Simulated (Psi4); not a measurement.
sulfolane (C4H8O2S), singlet, at a GFN2-xTB geometry. Base run: CCSD(T)/STO-3G in Psi4.

Psi4 was given this input:
```
memory 2 GB

molecule mol {
0 1
  O     1.599527    0.875451   -0.676870
  S     0.602141    0.398753    0.241387
  O     0.786503    0.704641    1.633386
  C    -1.066395    0.927887   -0.299577
  C    -1.607022   -0.314401   -0.972772
  C    -1.150763   -1.511876   -0.132773
  C     0.351035   -1.401616    0.012803
  H    -1.617656    1.197006    0.596054
  H    -0.960681    1.781152   -0.959337
  H    -2.694366   -0.288813   -1.053931
  H    -1.188259   -0.397225   -1.977514
  H    -1.442733   -2.450882   -0.604557
  H    -1.618134   -1.461242    0.852482
  H     0.753413   -1.918410    0.876248
  H     0.884786   -1.682331   -0.889848
}

set basis sto-3g
set reference rhf

energy('ccsd(t)')
print_variables()
```

Each row names what was changed in the base input (with any setting that the change needs).

```
change                ΔE vs base (kcal/mol)  MP2 correlation (Eh)  basis functions                outcome
--------------------  ---------------------  --------------------  ---------------  ---------------------
base                                  0.000              -0.32675               47              converged
method = omp2                         47.25              -0.32668               47              converged
method = cepa(1)                          -                     -               47  stopped with an error
freeze_core = on                       1.94              -0.32326               47              converged
method = qcisd(t)                         -                     -               47  stopped with an error
method = fno-ccsd(t)                      -                     -               47  stopped with an error
method = scs-mp2                      48.03              -0.32675               47              converged
method = mp3                          28.66              -0.32668               47              converged
method = mp2                          58.78              -0.32668               47              converged
cc_type = df                              -                     -               47  stopped with an error
```

- method = cepa(1): ended with `Fatal Error: ndocc must be less than nvirt`
- method = qcisd(t): ended with `Fatal Error: ndocc must be less than nvirt`
- method = fno-ccsd(t): ended with `Fatal Error: ndocc must be less than nvirt`
